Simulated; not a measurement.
Calculated with an electronic-structure code (gas phase, PBE0-D4/def2-TZVP geometries, no zero-point term in ΔE). CCSD(T)/CBS adds triple-zeta CCSD(T) − MP2 to the extrapolated MP2 energy (def2 sets, frozen cores). This one scheme is used for every species. DFT in def2-TZVPP. HSE06 is defined as in plane-wave codes. Triplets are unrestricted, without spin–orbit coupling. For Se outer-core shells are correlated without core-valence functions, which leaves a few kJ/mol of doubt a bond. Scalar relativity is left out up to krypton. One conformer a species, not always the lowest.

Consider the formal loss of a carbene: `C[SiH](O)[SeH]` → `[CH2]` (triplet) + `O[SiH2][SeH]`.

```tsv
level	ΔE (kJ/mol)	difference from CCSD(T)/CBS
revPBE-D4	483.7	-7.6
BLYP-D4	482.5	-8.8
r2SCAN-D4	471.7	-19.6
B97M-V	495.3	4.0
PBE0-D4	489.6	-1.7
r2SCAN0-D4	467.5	-23.8
PBE-QIDH	488.1	-3.2
BLYP	466.9	-24.4
HSE06	483.8	-7.5
BHLYP	462.9	-28.4
CAM-B3LYP	481.0	-10.3
RPA@PBE/def2-TZVPP	468.0	-23.3
HF/def2-TZVPP	338.6	-152.7
SCS-MP2/def2-TZVPP	491.2	-0.1
HF/def2-QZVPP	338.4	-152.9
SCS-MP2/def2-QZVPP	499.6	8.3
CCSD(T)/CBS	491.3	0
```

Largest T1 diagnostic among the species: 0.011.

At CCSD(T), def2-SVP lies −27.8 kJ/mol from the extrapolated value and def2-TZVPP −12.2 kJ/mol. The D4 term adds +11.8 kJ/mol with B3LYP and +6.4 kJ/mol with PBE0; it sums over pairs of atoms, weighted by their polarisabilities, and B3LYP, whose exchange is more repulsive, gets the larger term. Leaving LDA and LC-ωPBE aside and taking each functional with its dispersion term where it has one, the values, not all of them listed here, spread over 33.1 kJ/mol, from r2SCAN0-D4 to ωB97X-V. LDA lies +73.3 kJ/mol from PBE without D4.

CCSD(T)/CBS has its own doubt, a few kJ/mol and more with outer-core shells, so smaller differences from it don't rank the levels.

B3LYP here is the variant with VWN-RPA as its local correlation; programs differ in this.

Wall-clock times of runs on species here (3 to 10 atoms): BLYP-D4/def2-TZVPP single point (3 runs), 0.45 to 2 s each; LC-wPBE/def2-TZVPP single point (3 runs), 0.55 to 2.5 s each; r2SCAN0-D4/def2-TZVPP single point (3 runs), 0.81 to 5.5 s each; B97M-V/def2-TZVPP single point (3 runs), 1.1 to 9.5 s each; PBE0-D4/def2-TZVP relaxation (3 runs), 2.4 to 23 s each; PBE0-D4/def2-TZVP vibrational analysis (3 runs), 1.9 to 97 s each. They ran on 2 to 4 threads of various AMD EPYC, Arm Neoverse and Intel Xeon processors. The hosts were shared, and the program was a development build.
